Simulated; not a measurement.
# Nudged elastic band run: FH8NSi2

Input file:

```yaml
crystal:
  periodic: [false, false, false]
  atoms:
    - { symbol: Si, position_ang: [0.410111, 0.042434, -0.200784] }
    - { symbol: F, position_ang: [0.546517, -0.928576, 1.094832] }
    - { symbol: H, position_ang: [1.753864, 0.053639, -0.843585] }
    - { symbol: H, position_ang: [0.075386, 1.425107, 0.208977] }
    - { symbol: H, position_ang: [-0.566064, -0.508925, -1.169628] }
    - { symbol: "N", position_ang: [-2.222486, -0.223564, 1.378051] }
    - { symbol: H, position_ang: [-2.876897, -0.846817, 0.916963] }
    - { symbol: Si, position_ang: [-2.854136, 1.204198, 2.152393] }
    - { symbol: H, position_ang: [-3.722451, 0.980715, 3.348998] }
    - { symbol: H, position_ang: [-1.695027, 2.025748, 2.586418] }
    - { symbol: H, position_ang: [-3.666447, 1.941641, 1.148996] }
    - { symbol: H, position_ang: [-1.520569, -0.765501, 1.870668] }
basis:
  gaussian: { orbitals: "6-31G*" }
hamiltonian:
  xc: b3lyp
  dispersion: d4
neb:
  order_check: false
  images: 6
  f_tol: 0.05
  max_iterations: 60
  climbing: false
  final_atoms:
    - { symbol: Si, position_ang: [-0.45146025, 0.34563443, -0.30252777] }
    - { symbol: F, position_ang: [-0.40575608, -1.41462443, 2.47684845] }
    - { symbol: H, position_ang: [0.59970954, 0.9997886, 0.50688018] }
    - { symbol: H, position_ang: [-0.79596728, 1.21813996, -1.46113944] }
    - { symbol: H, position_ang: [0.01474364, -0.96377709, -0.82287763] }
    - { symbol: "N", position_ang: [-1.83306592, 0.06228326, 0.76468165] }
    - { symbol: H, position_ang: [-2.60207662, -0.4342083, 0.31579688] }
    - { symbol: Si, position_ang: [-2.35322703, 1.18764894, 2.02683909] }
    - { symbol: H, position_ang: [-3.09828244, 0.43005949, 3.06169314] }
    - { symbol: H, position_ang: [-1.13129214, 1.79768426, 2.59413645] }
    - { symbol: H, position_ang: [-3.24135075, 2.26075332, 1.49737504] }
    - { symbol: H, position_ang: [-1.04017368, -1.08928343, 1.83459296] }
  initial_path:
    images:
      - { positions_ang: [[0.410111, 0.042434, -0.200784], [0.546517, -0.928576, 1.094832], [1.753864, 0.053639, -0.843585], [0.075386, 1.425107, 0.208977], [-0.566064, -0.508925, -1.169628], [-2.222486, -0.223564, 1.378051], [-2.876897, -0.846817, 0.916963], [-2.854136, 1.204198, 2.152393], [-3.722451, 0.980715, 3.348998], [-1.695027, 2.025748, 2.586418], [-3.666447, 1.941641, 1.148996], [-1.520569, -0.765501, 1.870668]] }
      - { positions_ang: [[0.29664909, 0.02969016, -0.13827496], [0.3796267, -0.68865168, 1.3407086], [1.65309118, 0.02966042, -0.72652114], [-0.12318217, 1.37046916, 0.02638976], [-0.60522742, -0.69065588, -0.98935717], [-2.1630095, -0.14803463, 1.16614339], [-2.83844965, -0.75273051, 0.68509781], [-2.754339, 1.15622451, 2.13136306], [-3.58093083, 0.75626031, 3.25749675], [-1.58600722, 1.89919853, 2.62508038], [-3.58121356, 1.99569958, 1.29065252], [-1.43520662, -0.55703098, 1.82352]] }
      - { positions_ang: [[0.18318719, 0.01694633, -0.07576593], [0.21273639, -0.44872736, 1.5865852], [1.55231836, 0.00568184, -0.60945727], [-0.32175033, 1.31583133, -0.15619748], [-0.64439083, -0.87238675, -0.80908633], [-2.103533, -0.07250526, 0.95423578], [-2.80000231, -0.65864402, 0.45323261], [-2.654542, 1.10825102, 2.11033311], [-3.43941066, 0.53180562, 3.1659955], [-1.47698744, 1.77264906, 2.66374276], [-3.49598012, 2.04975816, 1.43230905], [-1.34984425, -0.34856096, 1.77637199]] }
      - { positions_ang: [[0.06972528, 0.00420249, -0.01325689], [0.04584609, -0.20880304, 1.83246181], [1.45154553, -0.01829674, -0.49239341], [-0.5203185, 1.26119349, -0.33878472], [-0.68355425, -1.05411763, -0.6288155], [-2.0440565, 0.0030241, 0.74232817], [-2.76155496, -0.56455753, 0.22136742], [-2.554745, 1.06027753, 2.08930317], [-3.29789049, 0.30735093, 3.07449425], [-1.36796766, 1.64609959, 2.70240513], [-3.41074669, 2.10381674, 1.57396557], [-1.26448187, -0.14009094, 1.72922399]] }
      - { positions_ang: [[-0.05335632, 0.04751684, -0.02779172], [-0.09019292, -0.27823853, 2.02989273], [1.28666633, 0.11686748, -0.29946981], [-0.64479754, 1.23162677, -0.57737278], [-0.60058173, -1.1190965, -0.57927974], [-1.98842506, 0.04385943, 0.65470398], [-2.72229491, -0.50561343, 0.13548655], [-2.48318657, 1.05791338, 2.07136689], [-3.20872356, 0.22868585, 3.0334507], [-1.2874341, 1.61351906, 2.70350777], [-3.35001865, 2.14940421, 1.62373401], [-1.19585397, -0.18634557, 1.72407042]] }
      - { positions_ang: [[-0.18605763, 0.14688937, -0.1193704], [-0.19538064, -0.65703383, 2.17887797], [1.05768073, 0.41117452, -0.03068648], [-0.69518745, 1.22713117, -0.87196167], [-0.39547327, -1.06732336, -0.66047903], [-1.93663868, 0.0500007, 0.6913632], [-2.68222215, -0.48181172, 0.19558999], [-2.43986672, 1.10115857, 2.05652429], [-3.17190985, 0.2958104, 3.04286485], [-1.23538678, 1.67490746, 2.66705066], [-3.31379602, 2.18652058, 1.58161435], [-1.14396054, -0.48732486, 1.76091126]] }
      - { positions_ang: [[-0.31875894, 0.2462619, -0.21094909], [-0.30056836, -1.03582913, 2.32786321], [0.82869514, 0.70548156, 0.23809685], [-0.74557736, 1.22263557, -1.16655056], [-0.19036481, -1.01555023, -0.74167833], [-1.8848523, 0.05614198, 0.72802243], [-2.64214939, -0.45801001, 0.25569343], [-2.39654688, 1.14440375, 2.04168169], [-3.13509614, 0.36293494, 3.05227899], [-1.18333946, 1.73629586, 2.63059355], [-3.27757339, 2.22363695, 1.5394947], [-1.09206711, -0.78830415, 1.79775211]] }
      - { positions_ang: [[-0.45146025, 0.34563443, -0.30252777], [-0.40575608, -1.41462443, 2.47684845], [0.59970954, 0.9997886, 0.50688018], [-0.79596728, 1.21813996, -1.46113944], [0.01474364, -0.96377709, -0.82287763], [-1.83306592, 0.06228326, 0.76468165], [-2.60207662, -0.4342083, 0.31579688], [-2.35322703, 1.18764894, 2.02683909], [-3.09828244, 0.43005949, 3.06169314], [-1.13129214, 1.79768426, 2.59413645], [-3.24135075, 2.26075332, 1.49737504], [-1.04017368, -1.08928343, 1.83459296]] }
```

Launched with:

```bash
$ dft run input.yaml --threads 2 --pin off --max-ram 3072MiB --backend cpu --events-out ev --progress --plain --runs-dir out
```

Output, in part (warnings, iteration lines, the closing report on the highest movable image, with atoms numbered from 0):

```
NEB end point (image 0): max|allowed force component| = 1.675e-2 eV/Å (the criterion of neb.relax_end_points is 1.000e-2)
NEB end point (image 7): max|allowed force component| = 2.062e-2 eV/Å (the criterion of neb.relax_end_points is 1.000e-2)
NEB iter   1: max|band force component| = 7.164e0 eV/Å  barrier→ = 4.3299 eV  barrier← = 3.5560 eV  Δτ_max = 0.2000 Å  (194 SCF iters)
NEB iter   2: max|band force component| = 2.819e0 eV/Å  barrier→ = 2.4828 eV  barrier← = 1.7089 eV  Δτ_max = 0.2000 Å  (168 SCF iters)
NEB iter   3: max|band force component| = 2.172e0 eV/Å  barrier→ = 1.8417 eV  barrier← = 1.0678 eV  Δτ_max = 0.1990 Å  (165 SCF iters)
NEB iter   4: max|band force component| = 1.605e0 eV/Å  barrier→ = 1.5215 eV  barrier← = 0.7476 eV  Δτ_max = 0.2000 Å  (157 SCF iters)
NEB iter   5: max|band force component| = 8.114e-1 eV/Å  barrier→ = 1.3268 eV  barrier← = 0.5529 eV  Δτ_max = 0.2000 Å  (151 SCF iters)
NEB iter   6: max|band force component| = 4.470e-1 eV/Å  barrier→ = 1.2665 eV  barrier← = 0.4926 eV  Δτ_max = 0.2000 Å  (150 SCF iters)
NEB iter   7: max|band force component| = 5.454e-1 eV/Å  barrier→ = 1.1912 eV  barrier← = 0.4173 eV  Δτ_max = 0.0999 Å  (153 SCF iters)
NEB iter   8: max|band force component| = 2.989e-1 eV/Å  barrier→ = 1.2096 eV  barrier← = 0.4357 eV  Δτ_max = 0.0999 Å  (145 SCF iters)
NEB iter   9: max|band force component| = 1.800e-1 eV/Å  barrier→ = 1.2014 eV  barrier← = 0.4275 eV  Δτ_max = 0.1003 Å  (142 SCF iters)
NEB iter  10: max|band force component| = 2.769e-1 eV/Å  barrier→ = 1.1680 eV  barrier← = 0.3941 eV  Δτ_max = 0.0502 Å  (140 SCF iters)
NEB iter  11: max|band force component| = 2.589e-1 eV/Å  barrier→ = 1.1281 eV  barrier← = 0.3542 eV  Δτ_max = 0.0500 Å  (139 SCF iters)
NEB iter  12: max|band force component| = 1.406e-1 eV/Å  barrier→ = 1.1085 eV  barrier← = 0.3346 eV  Δτ_max = 0.0500 Å  (139 SCF iters)
NEB iter  13: max|band force component| = 9.452e-2 eV/Å  barrier→ = 1.0959 eV  barrier← = 0.3221 eV  Δτ_max = 0.0798 Å  (142 SCF iters)
NEB iter  14: max|band force component| = 7.380e-2 eV/Å  barrier→ = 1.0927 eV  barrier← = 0.3188 eV  Δτ_max = 0.0426 Å  (136 SCF iters)
NEB iter  15: max|band force component| = 8.677e-2 eV/Å  barrier→ = 1.0903 eV  barrier← = 0.3164 eV  Δτ_max = 0.0215 Å  (131 SCF iters)
NEB iter  16: max|band force component| = 5.820e-2 eV/Å  barrier→ = 1.0914 eV  barrier← = 0.3175 eV  Δτ_max = 0.0215 Å  (135 SCF iters)
NEB iter  17: max|band force component| = 9.269e-2 eV/Å  barrier→ = 1.0912 eV  barrier← = 0.3173 eV  Δτ_max = 0.0107 Å  (137 SCF iters)
NEB iter  18: max|band force component| = 2.849e-2 eV/Å  barrier→ = 1.0922 eV  barrier← = 0.3183 eV  Δτ_max = 0.0000 Å  (279 SCF iters)
Total energy: -20093.42494116 eV, -738.4197467751 hartree
Atom 0 at    -0.476291     0.236981    -0.088007 Å, force    -0.203892     0.216242    -0.126840 eV/Å
Atom 1 at     0.113388    -1.558267     1.543363 Å, force    -0.114304    -0.238238     0.418241 eV/Å
Atom 2 at     0.767427     0.754534     0.528065 Å, force    -0.122740    -0.067543     0.043735 eV/Å
Atom 3 at    -1.015881     1.353486    -0.902307 Å, force     0.004812     0.174746    -0.225596 eV/Å
Atom 4 at    -0.288570    -0.909491    -1.007030 Å, force    -0.044501     0.010889     0.111066 eV/Å
Atom 5 at    -1.778680    -0.072439     1.139087 Å, force     0.020131     0.102002    -0.130924 eV/Å
Atom 6 at    -2.500280    -0.686803     0.758603 Å, force     0.023887     0.020595    -0.023296 eV/Å
Atom 7 at    -2.467984     1.306196     2.006083 Å, force     0.013116    -0.004648    -0.039906 eV/Å
Atom 8 at    -3.483509     0.837896     2.985168 Å, force     0.037550    -0.054018    -0.033757 eV/Å
Atom 9 at    -1.354077     1.986868     2.709670 Å, force     0.000424     0.000647    -0.016170 eV/Å
Atom 10 at    -3.111657     2.257325     1.061267 Å, force    -0.040429     0.071434     0.061775 eV/Å
Atom 11 at    -0.742086    -1.106186     1.758338 Å, force     0.425946    -0.232109    -0.038327 eV/Å
Dipole moment:    -0.493927     0.171938    -0.042974 e Å
```

The forces met the threshold. No image climbed, so the highest image needn't sit at the top of the path. The orbitals stay closed-shell, which can raise the energy where a bond breaks towards radicals; this wasn't checked here.

Final band (atoms are numbered from 1 in the order of the input):

```json
{"image": "0", "path coordinate (Å)": "0.00", "energy (eV)": "0.00", "Si1–F2 (Å)": "1.62", "N6–H12 (Å)": "1.01", "Si1–N6 (Å)": "3.08"}
{"image": "1", "path coordinate (Å)": "0.91", "energy (eV)": "0.00", "Si1–F2 (Å)": "1.62", "N6–H12 (Å)": "1.01", "Si1–N6 (Å)": "3.04"}
{"image": "2", "path coordinate (Å)": "1.81", "energy (eV)": "0.12", "Si1–F2 (Å)": "1.63", "N6–H12 (Å)": "1.01", "Si1–N6 (Å)": "2.85"}
{"image": "3", "path coordinate (Å)": "2.72", "energy (eV)": "0.62", "Si1–F2 (Å)": "1.65", "N6–H12 (Å)": "1.02", "Si1–N6 (Å)": "2.45"}
{"image": "4", "path coordinate (Å)": "3.63", "energy (eV)": "1.05", "Si1–F2 (Å)": "1.79", "N6–H12 (Å)": "1.05", "Si1–N6 (Å)": "1.99"}
{"image": "5", "path coordinate (Å)": "4.54", "energy (eV)": "1.09", "Si1–F2 (Å)": "2.50", "N6–H12 (Å)": "1.59", "Si1–N6 (Å)": "1.82"}
{"image": "6", "path coordinate (Å)": "5.45", "energy (eV)": "0.82", "Si1–F2 (Å)": "3.12", "N6–H12 (Å)": "1.75", "Si1–N6 (Å)": "1.78"}
{"image": "7", "path coordinate (Å)": "6.36", "energy (eV)": "0.77", "Si1–F2 (Å)": "3.29", "N6–H12 (Å)": "1.76", "Si1–N6 (Å)": "1.77"}
```

Time of the run: 4.5 min on 2 threads of Arm Neoverse V1, on a shared host, peak memory 0.18 GiB.
